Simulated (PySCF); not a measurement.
Correlation energy of Ds(81+) (darmstadtium, charge +81)

[Ar] 3d10 4s1, 2S determinant. All numbers are calculated (PySCF 2.14, scalar relativity by spin-free X2C-1e, in an even-tempered Gaussian basis (17 s from 17 bohr⁻², ratio 2.5; 14 p from 22 bohr⁻², ratio 2.5; 7 d from 38 bohr⁻², ratio 2.5; 4 f from 94 bohr⁻², ratio 2.7; 4 g from 140 bohr⁻², ratio 2.7)). Frozen: [Ne]; 19 electrons correlated; the 26 highest virtual orbitals of each spin left out.

MP2 pair energies summed by pair of shells (mhartree):

```
 pair   energy  share (%)
3d-3d  -435.30       46.7
3p-3d  -240.46       25.8
3p-3p   -74.86        8.0
3d-4s   -61.44        6.6
3s-3d   -57.88        6.2
3s-3p   -34.46        3.7
3p-4s   -19.02        2.0
3s-3s    -5.69        0.6
3s-4s    -2.73        0.3
```

Total MP2 correlation energy: -931.83 mhartree.

At this charge the one-electron X2C treatment keeps the bare 1/r₁₂, with no two-electron picture change or Breit term. The effect here is smaller than on the frozen 1s shell; and a scalar Hamiltonian misses the large spin-orbit splitting of the p shells, which matters for ns² → np² pairs.

Run time: the PySCF run behind this needed 2.2 s on one thread of AMD EPYC 9R45. The host was shared with other jobs, which can slow a run. Work shared with other runs, such as the integrals, isn't counted.
